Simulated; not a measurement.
Input (HF/aug-cc-pVTZ):

Input:
```yaml
crystal:
  periodic: [false, false, false]
  atoms:
    - {symbol: B, position_ang: [-0.81529244, 0.05062749, 0.12459122]}
    - {symbol: N, position_ang: [0.70866285, -0.07591415, -0.00727392]}
    - {symbol: H, position_ang: [-1.43644041, -0.13852978, -0.96916970]}
    - {symbol: H, position_ang: [-1.31670471, 0.94637580, -0.62650059]}
    - {symbol: H, position_ang: [-1.41064413, -0.19461223, 1.10905927]}
    - {symbol: H, position_ang: [1.02090447, -1.06805327, 0.19048835]}
    - {symbol: H, position_ang: [1.19861233, 0.54212873, 0.69906683]}
    - {symbol: H, position_ang: [1.06009472, 0.19095240, -0.97498284]}
basis:
  gaussian:
    orbitals: aug-cc-pVTZ
hamiltonian:
  xc: hf
magnetization: {spin_polarized: true, initial_magnetization: 2}
```

Output:

```
WARN dft: RAYON_NUM_THREADS=1 ignored (pool sized by the plan → 1); use --threads N
Functional definition: HF
integrals: 0.08 GiB planned
924 factors; their error is unknown
mean field: 0.84 GiB planned
mean field evaluation 1: about -2241.2060 eV, gradient 2.1e1 eV
mean field evaluation 2: about -2243.4114 eV, gradient 1.1e1 eV
mean field evaluation 4: about -2244.1177 eV, gradient 8.0e-1 eV
mean field evaluation 8: about -2244.1435 eV, gradient 5.3e-2 eV
mean field evaluation 16: about -2243.5421 eV, gradient 3.2e0 eV
mean field evaluation 32: about -2243.7786 eV, gradient 1.5e0 eV
mean field evaluation 64: about -2242.8468 eV, gradient 1.5e-1 eV
mean field -2244.15311678 eV, -82.4711059000 hartree, gradient 1.7e-5 eV, S^2 2.008717; 0 other end points of the search recorded, 0 dependent functions left out
reference -2244.15311678 eV, -82.4711059000 hartree; 10, 8 occupied and 220, 222 virtual orbitals, 924 factors
Total energy: -2244.15311678 eV, -82.4711059000 hartree
```
